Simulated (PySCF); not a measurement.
Task: What does the PBE0-D3(BJ)/def2-SVP structure of `FB(F)[SiH2][CH2][SnH3]` look like in three dimensions?

Result: 
```
atom  x, y, z in Å
F1    -0.4722    2.2681    0.0867
B2    -1.5507    1.5269   -0.1224
F3    -2.6773    2.1873   -0.2970
Si4   -1.3908   -0.5009   -0.1523
C5     0.3518   -0.9908   -0.6445
Sn6    1.9059   -0.0819    0.5640
H7    -2.4316   -1.0718   -1.0657
H8    -1.6903   -0.9941    1.2319
H9     0.4694   -2.0834   -0.5700
H10    0.5417   -0.7097   -1.6928
H11    2.5431    1.2845   -0.2441
H12    1.2557    0.3834    2.0802
H13    3.1530   -1.2324    0.8140
```

Orientation and origin are arbitrary. Atoms count from 1 in this order. Si4 (SiH2 silicon) is tetrahedral (angles from 107.4° to 112.7°). B2 (three-coordinate boron) is planar (angles 124.4°, 119.7° and 115.9°, sum 360.0°, 0.00 Å off the plane of its three neighbours). Sn6 (tin bonded to C and 3 H) is tetrahedral (angles from 108.7° to 110.0°).

Bonds between heavy atoms (Å): F1–B2 1.325, B2–F3 1.318, B2–Si4 2.034, Si4–C5 1.876, C5–Sn6 2.168.

Computed with PBE0-D3(BJ)/def2-SVP geometry optimisation, gas phase, def2 core potentials past Kr in PySCF.

Point group: C1 (no symmetry element, even within 0.4 Å). PBE0-D3(BJ)/def2-SVP frequencies: not computed here. The numbers are those of one conformer (F1–B2–Si4–C5 -26°, B2–Si4–C5–Sn6 54°).

On an Arm Neoverse V1 with one thread, shared host with 32 logical CPUs at a one-minute load of 24, this took 2.9 min and 0.53 GiB of memory at its peak. This is the geometry optimisation.
